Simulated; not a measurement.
Zn4+, 26 electrons, occupied as [Ar] 3d7.5 4p0.5 (fractional occupations, a model configuration).

All-electron calculation, scalar-relativistic Kohn-Sham, PBE, spin-polarised, spherical densities, point nucleus; open shells are filled with parallel spins first. Program: a radial shooting solver on a logarithmic mesh with Libxc functionals.

Energy parts (eV):
| part | energy |
|---|---|
| total | -48725.940 |
| kinetic | 49508.194 |
| electron-nucleus | -115562.277 |
| Hartree | 19214.933 |
| exchange-correlation | -1886.790 |

Orbitals (lengths in bohr, moments of r in powers of bohr; r(90%) holds 90 % of the orbital's charge):
| orbital | occ. | eigenvalue (eV) | <r> | r(90%) |
|---|---|---|---|---|
| 1s up | 1 | -9599.376 | 0.05031 | 0.0899 |
| 1s down | 1 | -9599.341 | 0.05031 | 0.0899 |
| 2s up | 1 | -1234.210 | 0.2263 | 0.350 |
| 2s down | 1 | -1232.306 | 0.2261 | 0.350 |
| 2p up | 3 | -1079.564 | 0.1984 | 0.324 |
| 2p down | 3 | -1078.117 | 0.1982 | 0.324 |
| 3s up | 1 | -202.0327 | 0.6685 | 0.997 |
| 3s down | 1 | -198.5334 | 0.6700 | 0.999 |
| 3p up | 3 | -155.6155 | 0.6913 | 1.06 |
| 3p down | 3 | -152.1537 | 0.6937 | 1.06 |
| 3d up | 5 | -80.1952 | 0.7530 | 1.25 |
| 3d down | 2.5 | -76.7299 | 0.7615 | 1.27 |
| 4s up | 0 | -52.2648 | 1.821 | 2.64 |
| 4s down | 0 | -50.4863 | 1.827 | 2.64 |
| 4p up | 0.5 | -41.6713 | 2.049 | 2.99 |
| 4p down | 0 | -39.9280 | 2.050 | 2.98 |
| 4d up | 0 | -26.8515 | 2.670 | 3.93 |
| 4f up | 0 | -16.6292 | 3.627 | 5.30 |

The highest occupied level is 4p up at -41.671 eV. The configuration is held as typed, so some empty levels lie below it. Summed over all electrons, <r^2> = 12.53 bohr^2, which gives a Langevin (diamagnetic) susceptibility term of -9.92 x 10^-6 cm^3/mol. The density falls to 0.001 e/bohr^3 at r = 2.95 bohr.

The calculation behind this took 0.21 s (wall time) on one thread (processor not recorded).
